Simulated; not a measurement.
# K⁺ ··· C3H6

The pair of K⁺ (SMILES [K+], atom 1) and C3H6 (SMILES C1CC1, atoms 2–10), both closed shells, in one local arrangement (a lower one may exist), relaxed at PBE0-D4/def2-TZVP:

```
10
angstrom
K 0.1550 0.0740 -3.5513
C -0.0575 -0.0240 1.2386
C -0.2572 -0.7121 -0.0707
C 0.2646 0.7121 -0.0192
H -0.9395 0.2794 1.7863
H 0.7689 -0.3491 1.8561
H -1.2805 -0.8810 -0.3880
H 0.4333 -1.5109 -0.3186
H 1.3131 0.8904 -0.2318
H -0.4004 1.5212 -0.3012
```

Computed with an electronic-structure code (basis: def2-TZVPPD, with def2-QZVPPD for the basis limit); correlated methods freeze the cores. The outer core shell of Li, Na, Mg and K is correlated. The def2 sets are not built for correlating such inner shells, so the correlated values are less sure here. B3LYP uses VWN-RPA correlation. Extrapolation: Hartree–Fock as exp(−7.88 √X), correlation as X^−2.97. Interaction energies count from these two fragments, frozen as in the pair, with the counterpoise correction; negative means bound.

Task: What is the interaction energy by CCSD(T) at an estimated basis limit (MP2 extrapolated from triple and quadruple zeta, plus CCSD(T) − MP2 in triple zeta)? (To be estimated.)

Result: The calculation gives: -32.3 kJ/mol. Hartree–Fock alone gives -27.8 kJ/mol at the basis limit. It counts from the two fragments frozen as in the pair.

The same quantity by other methods in triple zeta, and each one's difference from that estimate:
| method | E_int (kJ/mol) | difference |
| --- | --- | --- |
| PBE-D4 | -41.9 | -9.6 |
| revPBE-D4 | -48.3 | -16.0 |
| BLYP-D4 | -48.5 | -16.2 |
| r2SCAN-D4 | -34.6 | -2.3 |
| B97M-V | -31.6 | 0.7 |
| PBE0-D4 | -40.4 | -8.1 |
| B3LYP-D4 | -45.7 | -13.4 |
| HSE06-D4 | -40.2 | -7.9 |
| wB97X-V | -32.5 | -0.2 |
| wB97M-V | -32.6 | -0.3 |
| B2PLYP | -30.6 | 1.7 |
| HF | -27.8 | 4.5 |
| MP2 | -32.3 | 0.1 |
| CCSD | -30.6 | 1.7 |
| CCSD(T) | -31.2 | 1.1 |
Differences are method less estimate.

Energy to bend the free fragments (PBE0-D4 minima) into their shapes in the pair, CCSD(T)/def2-TZVPPD: C3H6 1.2 kJ/mol. This must be added to the interaction energy to get the binding energy from relaxed fragments.

Basis-set superposition shift (counterpoise-corrected less uncorrected): CCSD(T) 2.9; MP2 2.7; HF 0.3; PBE0-D4 0.5; wB97M-V 0.5 kJ/mol.

The T1 diagnostic stays at or below 0.008.

For scale, one of the runs: CCSD(T)/def2-TZVPPD, 249 basis functions, launched by `dft run in.yaml --threads 4 --pin off --events-out ev --progress --plain --max-ram 9574MiB`. Time: 67 s of wall clock on 4 CPU threads of an Intel Xeon Platinum 8488C; the host was shared. Peak host memory: 5.4 GiB.
